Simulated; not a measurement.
Mn4+, 21 electrons, occupied as [Ar] 3d3. All-electron calculation, Dirac Kohn-Sham, RPBE, spin-unpolarised, spherical densities, finite nucleus; open shells are shared between the two j in proportion to 2j + 1; Fermi nuclear charge, rms radius 3.7057 fm. Program: a radial shooting solver on a logarithmic mesh with Libxc functionals.

X-ray form factor f0, the Fourier transform of the density (f0(0) = 21):

| sin(theta)/lambda (1/angstrom) | f0 (electrons) |
|---|---|
| 0.05 | 20.799 |
| 0.1 | 20.217 |
| 0.15 | 19.314 |
| 0.2 | 18.174 |
| 0.25 | 16.893 |
| 0.3 | 15.558 |
| 0.4 | 13.009 |
| 0.5 | 10.891 |
| 0.6 | 9.300 |
| 0.8 | 7.387 |
| 1 | 6.362 |
| 1.25 | 5.407 |
| 1.5 | 4.503 |
| 2 | 2.977 |

The run behind this took 0.13 s (wall time) on one thread (processor not recorded).
